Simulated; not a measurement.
A set of 12 reactions (group exchange), with CCSD(T)/CBS values in kJ/mol:

```json
{"reaction": "`C[O][GeH]([OH])[OH]` + `CF` → `[OH][GeH]([OH])[CH2]F` + CH₃OH", "ΔE": "76.1"}
{"reaction": "`B[SiH]([SiH3])O[SiH3]` + CH₄ → `BC` + `[SiH3]O[SiH2][SiH3]`", "ΔE": "-15.9"}
{"reaction": "`[CH3][AlH][S][SiH3]` + `FC1BO1` → `FC1([SiH3])BO1` + `[CH3][AlH][SH]`", "ΔE": "75.3"}
{"reaction": "`OC(S)O[SiH3]` + `[CH3][Ge]([OH])([OH])[GeH3]` → `[OH][Ge]([OH])([SiH3])[GeH3]` + `COC(O)S`", "ΔE": "160.5"}
{"reaction": "`CC(C)[O][In]([Cl])[Cl]` + `C=C[SiH3]` → `[SiH3][In]([Cl])[Cl]` + `C=COC(C)C`", "ΔE": "25.4"}
{"reaction": "`FC[SiH2]CI` + CH₃SH → `FC[SiH2]CS` + `CI`", "ΔE": "3.6"}
{"reaction": "`B[Si](C)(N)F` + SiH₄ → `B[Si](C)(F)[SiH3]` + NH₃", "ΔE": "73.0"}
{"reaction": "`CC[CH2][AlH][F]` + `C[SiH2][SiH2][AlH2]` → `[F][AlH][SiH2][SiH2][AlH2]` + `CCCC`", "ΔE": "-42.1"}
{"reaction": "`F[SiH](Cl)I` + CH₄ → `C[SiH](Cl)I` + H–F", "ΔE": "127.5"}
{"reaction": "`C[SiH2][SiH2]C=N` + `COC(O)Cl` → `C[SiH2][SiH2]Cl` + `COC(O)C=N`", "ΔE": "-145.7"}
{"reaction": "`C=COCc1ccccc1` + `CCSC` → `CCSCc1ccccc1` + `C=COC`", "ΔE": "-11.6"}
{"reaction": "`CN(C)[Si](O)(O)Br` + SiH₄ → `O[Si](O)([SiH3])Br` + `CNC`", "ΔE": "85.0"}
```

Calculated with an electronic-structure code (gas phase, PBE0-D4/def2-TZVP geometries, no zero-point term in ΔE). CCSD(T)/CBS adds triple-zeta CCSD(T) − MP2 to the extrapolated MP2 energy (def2 sets, frozen cores). This one scheme is used for every species. DFT in def2-TZVPP. B3LYP here is the variant with VWN-RPA as its local correlation; programs differ in this. def2 core potentials past Kr. For Br, Ge, I, In outer-core shells are correlated without core-valence functions, which leaves a few kJ/mol of doubt a bond. Scalar relativity is left out up to krypton. One conformer a species, not always the lowest. Close contacts that the SMILES don't draw, and that count in the energies: Al···F 1.96 Å in `[F][AlH][SiH2][SiH2][AlH2]`.

Give the mean, mean absolute and largest difference (level minus CCSD(T)/CBS, kJ/mol) for: PBE-D4, r2SCAN-D4, PBE0-D4, PBE, r2SCAN, PBE0, B3LYP, HF/def2-TZVPP, SCS-MP2/def2-TZVPP, CCSD(T)/def2-TZVPP, HF/def2-QZVPP, MP2/def2-QZVPP, SCS-MP2/def2-QZVPP, HF/CBS(def2). (Estimate.)

The program gave:
```csv
level,mean,mean absolute,largest
PBE-D4,-8.2,11.7,-27.4
r2SCAN-D4,-2.4,5.1,-19.3
PBE0-D4,-6.9,8.5,-28.2
PBE,-8.3,12.6,-30.7
r2SCAN,-2.4,5.6,-20.1
PBE0,-6.9,8.8,-31.1
B3LYP,-1.5,9.3,-23.2
HF/def2-TZVPP,5.2,11.3,22.2
SCS-MP2/def2-TZVPP,3.6,4.8,10.9
CCSD(T)/def2-TZVPP,0.3,1.8,-4.1
HF/def2-QZVPP,5.7,11.7,24.3
MP2/def2-QZVPP,2.7,5.5,11.8
SCS-MP2/def2-QZVPP,3.6,5.1,10.3
HF/CBS(def2),5.8,11.8,24.5
```

The largest T1 diagnostic in the set is 0.016, for `FC1([SiH3])BO1` (customary mark 0.02).

CCSD(T)/CBS is a level of theory with its own doubt, and the functionals carry their triple-zeta basis error, so these figures describe this set and don't rank the functionals.

Wall-clock times of runs on species here (2 to 22 atoms): PBE-D4/def2-TZVPP single point (46 runs), 0.2 to 16 s each on 2 to 6 threads, plus one NVIDIA H100 GPU for 7 of the runs; r2SCAN-D4/def2-TZVPP single point (46 runs), 0.5 to 12 s each on 2 to 6 threads, plus one NVIDIA H100 GPU for 7 of the runs; PBE0-D4/def2-TZVP relaxation (46 runs), 0.76 s to 3.1 min each on 2 to 6 threads, plus one NVIDIA H100 GPU for 8 of the runs; PBE0-D4/def2-TZVP vibrational analysis (29 runs), 1.2 s to 7.8 min each on 2 to 4 threads, plus one NVIDIA H100 GPU for 2 of the runs. They ran on various AMD EPYC, Arm Neoverse and Intel Xeon processors (where recorded). Some hosts and some GPUs were shared with other jobs. The program was a development build.
